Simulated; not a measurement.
One change: `C=C([SiH3])BN` becomes `C=C(O)[SiH3]`.

PBE0-D4/def2-TZVP geometries, multiplicity 1. Each molecule was computed in one conformer, which needn't be the lowest.

```csv
property,`C=C([SiH3])BN`
LUMO energy (B3LYP/def2-TZVPP) / eV,-1.20
HOMO energy (PBE/def2-TZVPP) / eV,-6.64
LUMO energy (PBE0/def2-TZVPP) / eV,-1.00
LUMO energy (PBE/def2-TZVPP) / eV,-1.98
LUMO energy (ωB97M-V/def2-TZVPP) / eV,1.09
HOMO–LUMO gap (B3LYP/def2-TZVPP) / eV,6.32
```

(1) What does the change do to each property? (An estimate is asked.)

Answers

(1) Computed: 
| property | `C=C(O)[SiH3]` | shift |
| --- | --- | --- |
| LUMO energy (B3LYP/def2-TZVPP) / eV | -0.23 | 0.97 |
| HOMO energy (PBE/def2-TZVPP) / eV | -5.74 | 0.90 |
| LUMO energy (PBE0/def2-TZVPP) / eV | -0.01 | 0.99 |
| LUMO energy (PBE/def2-TZVPP) / eV | -0.97 | 1.01 |
| LUMO energy (ωB97M-V/def2-TZVPP) / eV | 1.67 | 0.58 |
| HOMO–LUMO gap (B3LYP/def2-TZVPP) / eV | 6.48 | 0.16 |

With PBE0 the HOMO rises by 0.83 eV and the LUMO rises by 0.99 eV, so the gap widens by about 0.16 eV. PBE moves the HOMO by 0.90 eV and ωB97M-V by 0.79 eV.

B3LYP here is the variant with VWN-RPA as its local correlation; programs differ in this.

Positive LUMOs are unbound, so they and the gaps depend on the basis.

Wall-clock times of runs on species here (10 to 13 atoms): PBE0-D4/def2-TZVPP single point (2 runs), 2.8 to 3.3 s each; PBE0-D4/def2-TZVP vibrational analysis (2 runs), 2.1 to 3.3 min each. They ran on 2 to 4 threads of Arm Neoverse V1 or Arm Neoverse V2. The hosts were shared, and the program was a development build.
